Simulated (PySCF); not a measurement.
# Telling isomers of C5H11NSi2 apart by NMR

- GIAO PBE0/pcSseg-1 shieldings
- GFN2-xTB structure
- code: PySCF 2.14
- relativity neglected, one computed conformer, no solvent, fast rotation and ring inversion assumed for equivalent nuclei

Chemical shifts δ = σref − σ; $^{1}$H and $^{13}$C against TMS, all at this level. Where no couplings were computed, multiplicities follow the n + 1 count of equivalent neighbours, and m marks all less simple cases (inequivalent or close neighbours, rings, F or P nearby). Shifts are as computed. Against solution values, carbons near 30 ppm lie about +3 ppm off and those near 130 ppm about +5 ppm. Of 1211 compounds with measured shifts, 218 miss one by over three times the rms of a fit or turn the order of signals round; such compounds aren't used in these exercises.

(1) Tabulate the signals of `C=C[SiH2]N([SiH3])C1=CC1`, `N#CC/C=C\C[SiH2][SiH3]`, `N#C[C@H]1C[Si@H](C[SiH3])C1` and their relative energies.

(2) What is the quickest way to tell C=C[SiH2]N([SiH3])C1=CC1 from N#C[C@H]1C[Si@H](C[SiH3])C1?

(3) What is the quickest way to tell C=C[SiH2]N([SiH3])C1=CC1 from N#CC/C=C\C[SiH2][SiH3]?

(4) What is the quickest way to tell N#CC/C=C\C[SiH2][SiH3] from N#C[C@H]1C[Si@H](C[SiH3])C1?

## Answers

(1) 
```tsv
SMILES	carbon types	δC	δH	E rel. (kcal/mol)
C=C[SiH2]N([SiH3])C1=CC1	1×C 2×CH 2×CH2	144.3, 142.4, 133.0, 74.1, 13.2	6.61 (m, 1H), 6.26 (m, 1H), 6.06 (m, 1H), 5.37 (t, 1H), 5.20 (d, 2H), 4.83 (s, 3H), 1.52 (m, 2H)	36.7
N#CC/C=C\C[SiH2][SiH3]	1×C 2×CH 2×CH2	143.0, 124.3, 121.4, 15.4, 14.2	6.17 (m, 1H), 5.66 (m, 1H), 3.96 (m, 2H), 3.45 (t, 3H), 2.93 (d, 2H), 2.06 (m, 2H)	14.6
N#C[C@H]1C[Si@H](C[SiH3])C1	1×C 1×CH 3×CH2	129.8, 21.7, 18.2, -6.1	5.23 (m, 1H), 3.97 (t, 3H), 3.04 (m, 1H), 1.87 (m, 2H), 1.87 (m, 2H), 0.09 (m, 2H)	0.0
```

Energies are electronic energies at PBE0/pcSseg-1 on these geometries, without zero-point or thermal terms, each for the one conformer computed, which needn't be the lowest.

(2) Count the carbon signals: 5 against 4. The first has a terminal =CH2 carbon at 144.3 ppm, the second an sp3 CH α to a nitrile at 18.2 ppm. Their most deshielded carbons lie at 144.3 and 129.8 ppm. In the proton spectra the most deshielded non-exchanging signals are 6.61 (m, 1H) and 5.23 (m, 1H).

(3) Both give the same number of carbon signals, with the same numbers of each carbon type, so the positions decide. The first has a terminal =CH2 carbon at 144.3 ppm, the second an alkene CH at 124.3 ppm. Their most deshielded carbons lie at 144.3 and 143.0 ppm. In the proton spectra the most deshielded non-exchanging signals are 6.61 (m, 1H) and 6.17 (m, 1H).

(4) Count the carbon signals: 5 against 4. The first has an alkene CH at 143.0 ppm, the second an sp3 CH α to a nitrile at 18.2 ppm. Their most deshielded carbons lie at 143.0 and 129.8 ppm. In the proton spectra the most deshielded non-exchanging signals are 6.17 (m, 1H) and 5.23 (m, 1H).

Cost: 3 timed runs behind this (PBE0/pcSseg-1 NMR shielding; inputs of 19 atoms) needed 21 to 65 s of wall time each, on one thread of AMD EPYC 9B45 or Arm Neoverse V1. The hosts were shared with other jobs, which can slow a run.
